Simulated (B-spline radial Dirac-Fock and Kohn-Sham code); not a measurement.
Conversion-electron coefficients: U, 200 keV

Z = 92 (uranium), transition energy 200 keV. Model: a Dirac-Hartree-Slater potential of the neutral atom with a Latter tail (no hole, which puts coefficients of high multipoles low close above an edge), finite nucleus with surface currents. Program: a radial finite-basis atomic code. Subshells that would emit electrons below 1 keV are left out.

```csv
subshell,electron energy (keV),E3,E4,E5,M3,M4
K,84.39,0.328,0.726,1.64,19.6,40.5
L1,178.24,0.364,2.91,19.8,12.3,58.3
L2,179.05,4.07,36.3,264,2.46,14.8
L3,182.83,1.55,12.4,84.0,8.59,98.1
M1,194.45,0.114,0.988,7.22,3.48,18.3
M2,194.82,1.16,11.0,85.3,0.735,4.72
M3,195.70,0.453,3.73,26.0,2.67,32.9
M4,196.27,0.0126,0.614,13.3,0.0496,0.808
M5,196.45,0.0142,0.439,7.43,0.0196,1.12
total,,8.69,75.2,561,52.4,291
```

Question: For a pure E4 transition, what fraction of decays emits a photon?

Answer: 1/(1 + α) = 0.0131 with the total α = 75.2; the total includes the outer subshells that are not listed.

Values without a named source are computed, but for edge energies of neutral atoms, which are taken from tables.
